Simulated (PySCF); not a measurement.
## `CSc1cccnc1`, C$_{6}$H$_{7}$NS

Geometry:
```json
{"atom": "C1", "x (Å)": "-2.829", "y (Å)": "0.182", "z (Å)": "-0.243"}
{"atom": "S2", "x (Å)": "-1.541", "y (Å)": "-0.614", "z (Å)": "-1.246"}
{"atom": "C3", "x (Å)": "-0.049", "y (Å)": "-0.240", "z (Å)": "-0.387"}
{"atom": "C4", "x (Å)": "1.140", "y (Å)": "-0.741", "z (Å)": "-0.918"}
{"atom": "C5", "x (Å)": "2.330", "y (Å)": "-0.465", "z (Å)": "-0.274"}
{"atom": "C6", "x (Å)": "2.292", "y (Å)": "0.301", "z (Å)": "0.884"}
{"atom": "N7", "x (Å)": "1.168", "y (Å)": "0.777", "z (Å)": "1.390"}
{"atom": "C8", "x (Å)": "0.029", "y (Å)": "0.519", "z (Å)": "0.777"}
{"atom": "H9", "x (Å)": "-3.766", "y (Å)": "-0.044", "z (Å)": "-0.743"}
{"atom": "H10", "x (Å)": "-2.832", "y (Å)": "-0.239", "z (Å)": "0.758"}
{"atom": "H11", "x (Å)": "-2.673", "y (Å)": "1.256", "z (Å)": "-0.220"}
{"atom": "H12", "x (Å)": "1.113", "y (Å)": "-1.335", "z (Å)": "-1.819"}
{"atom": "H13", "x (Å)": "3.267", "y (Å)": "-0.835", "z (Å)": "-0.659"}
{"atom": "H14", "x (Å)": "3.192", "y (Å)": "0.545", "z (Å)": "1.431"}
{"atom": "H15", "x (Å)": "-0.847", "y (Å)": "0.941", "z (Å)": "1.246"}
```

Computed, not measured: quadratic response CAM-B3LYP/aug-cc-pVDZ first hyperpolarisability, Taylor convention, gas phase (PySCF 2.14.0). Geometry: GFN2-xTB.

**Question.** Give the tensor of the second harmonic β(−2ω;ω,ω) at 1907 nm in the axes of these coordinates.

**Answer.** In au, Taylor convention; rows are the first index (the induced dipole):
|  | xx | yy | zz | xy | xz | yz |
| --- | --- | --- | --- | --- | --- | --- |
| x | -339.3 | +8.4 | -32.3 | -34.8 | -118.3 | -4.3 |
| y | -35.4 | +56.1 | -27.2 | +7.2 | -5.3 | +6.8 |
| z | -119.0 | +7.0 | +33.9 | -5.2 | -34.5 | -27.0 |

Norm of βᵢ = ⅓ Σⱼ (βᵢⱼⱼ + βⱼᵢⱼ + βⱼⱼᵢ): 373.8 au, hyper-Rayleigh value 164.1 au.

Cost: the PySCF run behind this (15 atoms in its input) took 76 s (wall time) on one thread of Arm Neoverse V1, with a peak memory of 1.1 GiB. The host was shared with other jobs, which can slow a run.
